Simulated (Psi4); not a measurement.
H3AlCl2O (SMILES O.[Cl][AlH][Cl]), singlet, geometry from GFN2-xTB (such geometries of metal compounds can be far from the true shape). Base run: Psi4 with CCSD(T)/cc-pVDZ.

Input for Psi4:
```
memory 2 GB

molecule mol {
0 1
Al   -0.363208    0.149387    0.353758
H    -1.471300    0.320446    1.393396
Cl    1.540663    0.315855    1.099360
Cl   -0.892223    0.685202   -1.554489
O    -0.476237   -1.819558    0.183350
H     0.023447   -2.443020    0.721304
H    -1.044043   -2.280960   -0.443139
}

set {
  basis cc-pvdz
  reference rhf
  freeze_core true
}

energy('ccsd(t)')
print_variables()
```

The base was run again with changes. Order these runs by total energy, lowest first: method = mp3 | method = mp4 | method = ccsd.

method = mp4 (ΔE vs base (kcal/mol) 0.66), method = ccsd (ΔE vs base (kcal/mol) 6.40), method = mp3 (ΔE vs base (kcal/mol) 8.65)
